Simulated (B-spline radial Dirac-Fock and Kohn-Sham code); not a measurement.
**Scattering functions of U⁸²⁺**

System: uranium as U⁸²⁺ in the configuration [He] 2s2 2p6.

Input of the calculation (task.json; shells as n, l, electrons):

```json
{"items": [{
  "Z": 92,
  "q": 82,
  "cfg": [[1, 0, 2], [2, 0, 2], [2, 1, 6]],
  "A": 238,
  "rrms": 5.8571,
  "do": ["scatter"],
  "s": [0.0, 0.04, 0.05, 0.07, 0.08, 0.1, 0.12, 0.15, 0.18, 0.21, 0.26, 0.32, 0.38, 0.46, 0.56, 0.68, 0.83, 1.01, 1.22, 1.49, 1.81, 2.19],
  "pz": [0, 0.1, 0.14, 0.2, 0.27, 0.38, 0.54, 0.76, 1.1, 1.5, 2.1, 2.9, 4.1, 5.7, 8.0, 11.0, 16.0, 22.0, 31.0, 43.0, 60.0],
  "hv_scatter": [1000, 8047.8, 10000, 20000, 30000, 50000, 500000, 1000000]
}]}
```

Run with: `python xray_run.py task.json out`

Level of theory: Dirac-Fock orbitals of the configuration average with a finite nucleus; a radial finite-basis atomic code. f₀ is the Fourier transform of the spherical electron density, S the Waller-Hartree incoherent function, and s = sin θ/λ.

| s (Å⁻¹) | f₀ | S |
| --- | --- | --- |
| 0 | 10.000 | 0.000 |
| 0.04 | 10.000 | 0.000 |
| 0.05 | 9.999 | 0.001 |
| 0.07 | 9.999 | 0.001 |
| 0.08 | 9.999 | 0.002 |
| 0.1 | 9.998 | 0.002 |
| 0.12 | 9.997 | 0.004 |
| 0.15 | 9.995 | 0.005 |
| 0.18 | 9.993 | 0.008 |
| 0.21 | 9.991 | 0.011 |
| 0.26 | 9.986 | 0.016 |
| 0.32 | 9.979 | 0.025 |
| 0.38 | 9.971 | 0.035 |
| 0.46 | 9.957 | 0.051 |
| 0.56 | 9.936 | 0.076 |
| 0.68 | 9.906 | 0.111 |
| 0.83 | 9.860 | 0.165 |
| 1.01 | 9.794 | 0.243 |
| 1.22 | 9.702 | 0.351 |
| 1.49 | 9.560 | 0.517 |
| 1.81 | 9.360 | 0.747 |
| 2.19 | 9.083 | 1.063 |

f₀ starts at the number of electrons, 10. The sum of ⟨r²⟩ over the electrons is 0.02776 bohr².
